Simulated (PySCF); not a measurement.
Species: C2H8SSi.
Bonds: C1–Si2, Si2–S3, S3–C4. Hydrogens: H5, H6, H7 on C1; H8, H9 on Si2; H10, H11, H12 on C4.

The same species was optimised twice, with GFN2-xTB and with PBE0-D3(BJ)/def2-SVP (PySCF), and the same property calculations (PySCF, gas phase) were run on both structures.

| coordinate | GFN2-xTB | PBE0-D3(BJ)/def2-SVP | change |
| --- | --- | --- | --- |
| Si2–H8 (Å) | 1.464 | 1.498 | +0.034 |
| Si2–H9 (Å) | 1.464 | 1.498 | +0.034 |
| C1–H5 (Å) | 1.085 | 1.101 | +0.016 |
| C1–Si2 (Å) | 1.886 | 1.872 | -0.014 |
| C1–H7 (Å) | 1.086 | 1.100 | +0.014 |
| C1–H6 (Å) | 1.086 | 1.100 | +0.014 |
| C4–H12 (Å) | 1.085 | 1.100 | +0.015 |
| C4–H10 (Å) | 1.085 | 1.099 | +0.014 |
| C4–H11 (Å) | 1.085 | 1.098 | +0.013 |
| Si2–S3 (Å) | 2.149 | 2.145 | -0.004 |
| S3–C4 (Å) | 1.819 | 1.822 | +0.003 |
| H8–Si2–H9 (°) | 109.6 | 107.0 | -2.6 |
| S3–Si2–H9 (°) | 107.4 | 109.9 | +2.5 |
| S3–Si2–H8 (°) | 107.4 | 109.9 | +2.5 |
| S3–C4–H12 (°) | 109.6 | 111.4 | +1.8 |
| S3–C4–H10 (°) | 109.7 | 111.4 | +1.7 |
| C1–Si2–H9 (°) | 112.8 | 111.2 | -1.6 |
| C1–Si2–H8 (°) | 112.8 | 111.2 | -1.6 |
| H11–C4–H12 (°) | 110.1 | 108.6 | -1.5 |
| C1–Si2–S3–C4 (°) | 180 | -179 | +1 |

Rotational constants: A = 10547, B = 2324, C = 1995 MHz (GFN2-xTB) against A = 10549, B = 2315, C = 1990 MHz (PBE0-D3(BJ)/def2-SVP). Point groups within 0.08 Å: Cs and Cs.

On the GFN2-xTB structure: HOMO (eV) -6.68 [PBE0/pcSseg-1]; LUMO (eV) 0.35 [PBE0/pcSseg-1]; dipole (D) 1.37 [PBE0/pcSseg-1]; GIAO shielding of C1 (ppm) 193.6 [PBE0/pcSseg-1]; GIAO shielding of Si2 (ppm) 369.9 [PBE0/pcSseg-1]; GIAO shielding of S3 (ppm) 718.8 [PBE0/pcSseg-1]; GIAO shielding of C4 (ppm) 172.3 [PBE0/pcSseg-1].

**Question.** What do these properties become on the PBE0-D3(BJ)/def2-SVP structure?

**Answer.** 
```csv
property,level,on GFN2-xTB,on PBE0-D3(BJ)/def2-SVP,change
HOMO (eV),PBE0/pcSseg-1,-6.68,-6.80,-0.12
LUMO (eV),PBE0/pcSseg-1,0.35,0.29,-0.06
dipole (D),PBE0/pcSseg-1,1.37,1.12,-0.25
"energy, GFN2-xTB geometry as zero (kcal/mol)",PBE0/pcSseg-1,0.0,-1.0,-1.0
GIAO shielding of C1 (ppm),PBE0/pcSseg-1,193.6,190.6,-3.0
GIAO shielding of Si2 (ppm),PBE0/pcSseg-1,369.9,366.8,-3.1
GIAO shielding of S3 (ppm),PBE0/pcSseg-1,718.8,711.7,-7.1
GIAO shielding of C4 (ppm),PBE0/pcSseg-1,172.3,169.8,-2.5
```

The heavy atoms differ by 0.014 Å rms after alignment. Among all bonds Si2–H8 and Si2–H9 change most and about equally (+0.034 Å). Changes are differences of the printed values. Neither structure is proved a minimum here.

The values belong to the conformer `[CH3:1][SiH2:2][S:3][CH3:4]`: C1–Si2–S3–C4 -179°.

Wall times with 12 atoms in the input: PBE0/pcSseg-1 NMR shielding (2 runs), 9.1 to 12 s each; PBE0-D3(BJ)/def2-SVP geometry optimisation, 15 s. They ran on one thread of Arm Neoverse V2 (where recorded). Each time covers all that its run computed. Some hosts were shared, so the times are rough.
